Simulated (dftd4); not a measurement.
Input for dftd4:
```
$ dftd4 mol.xyz --func revpbe --charge 1 --json dftd4.json --noedisp --property

# file mol.xyz
10

Si     1.99021143     0.48810223    -0.27569413
Si     0.02973324    -0.83196335    -0.18771791
Si    -1.95702212     0.31208490     0.45284327
H      3.42755488     0.24164392    -0.08415758
H      2.00307832     1.91755025    -0.60949375
H      0.09035199    -1.37894484    -1.55796462
H      0.50634798    -1.92392707     0.68489403
H     -3.04730110    -0.65603819     0.44410341
H     -2.15722693     1.38834973    -0.51630882
H     -1.70372071     0.85623309     1.78689012
```

**Question.** What does this run give for the dispersion energy, partial charges in atom order?

**Answer.** 
| Property | Result |
|---|---|
| dispersion energy | -11.24 kcal/mol |
| partial charges in atom order | Si1 0.11, Si2 0.05, Si3 0.04, H4 0.12, H5 0.11, H6 0.11, H7 0.11, H8 0.12, H9 0.12, H10 0.12 |
